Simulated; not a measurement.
The nuclear charge of the neptunium ion Np2+ is varied continuously with 91 electrons held in [Rn] 5f5. Calculated with a radial shooting solver on a logarithmic mesh with Libxc functionals: non-relativistic Kohn-Sham, PBE, spin-polarised, spherical densities, point nucleus; open shells are filled with parallel spins first (spin-orbit coupling, left out, can overturn this in heavy ions); relativity is left out, which matters for an element this heavy. By the Hellmann-Feynman theorem dE/dZ = E(electron-nucleus)/Z, the electronic potential at the nucleus.

| Z | E (hartree) | E(electron-nucleus)/Z (hartree) | HOMO | e(HOMO) (eV) | <r> HOMO (bohr) |
|---|---|---|---|---|---|
| 92.5 | -26000.7954 | -666.770 | 5f | -13.322 | 1.358 |
| 92.75 | -26167.7814 | -669.117 | 5f | -16.757 | 1.318 |
| 93 | -26335.3537 | -671.461 | 5f | -20.353 | 1.284 |
| 93.25 | -26503.5115 | -673.801 | 5f | -24.097 | 1.253 |
| 93.5 | -26672.2542 | -676.140 | 5f | -27.981 | 1.225 |
| 93.75 | -26841.5812 | -678.476 | 5f | -31.996 | 1.199 |
| 94 | -27011.4920 | -680.810 | 5f | -36.139 | 1.175 |

The central difference of E at Z = 93 is -671.460 hartree, to compare with the third column; the second derivative is -9.37 hartree.

Run times: 7 timed runs behind this needed 0.33 to 0.36 s of wall time each (median 0.34 s), on one thread (processor not recorded).
